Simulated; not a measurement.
Task: Neutral curium: order these configurations by energy. Method: non-relativistic Kohn-Sham, PBE, spin-polarised, spherical densities, point nucleus; computed with a radial shooting solver on a logarithmic mesh with Libxc functionals. Open shells are filled with parallel spins first. [Rn] 5f7 6d1 7s1 7p1; [Rn] 5f7 6d1 7s2; [Rn] 5f7 6d2 7s1; [Rn] 5f7 7s2 7p1; [Rn] 5f8 6d1 7s1; [Rn] 5f8 7s1 7p1; [Rn] 5f8 7s2; [Rn] 5f9 7s1.

Result: From the lowest, in eV above it: [Rn] 5f9 7s1 0.000; [Rn] 5f8 7s2 2.625; [Rn] 5f8 6d1 7s1 2.861; [Rn] 5f8 7s1 7p1 4.014; [Rn] 5f7 6d2 7s1 8.312; [Rn] 5f7 6d1 7s2 9.210; [Rn] 5f7 6d1 7s1 7p1 10.548; [Rn] 5f7 7s2 7p1 12.387.

Time and hardware: 8 timed runs behind this needed 0.2 to 2.6 s of wall time each (median 0.22 s), on one thread (processor not recorded).
